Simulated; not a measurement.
Results of a calculation; reference values are marked as such.
Question: These are the eigenvalues of the occupied orbitals of an atom or ion with whole-number occupations (eV). Code: a radial shooting solver on a logarithmic mesh with Libxc functionals. Model: non-relativistic Kohn-Sham, Tao-Mo meta-GGA, spin-unpolarised, spherical densities, point nucleus; meta-GGA in the generalised Kohn-Sham scheme.

orbital  eigenvalue
1s        -117045.6
2s        -24388.11
2p        -23807.54
3s        -9405.523
3p        -9138.853
3d        -8666.017
4d        -4609.381

Which element is it, and in what charge state? The configuration may be excited.

Answer: Z = 97, berkelium, charge +70: Bk70+ in [Ne] 3s1 3p6 3d9 4d1. The list shows which subshells hold electrons but not how many an open one holds; the 1s level, -4301.3 hartree, gives Z - s = 92.8 by -(Z - s)^2/2, which with screening narrows Z to a few neighbours, and the depths of the outer levels then fix element, charge and occupations together.

The calculation behind this needed 0.08 s (wall time) on one thread (processor not recorded).
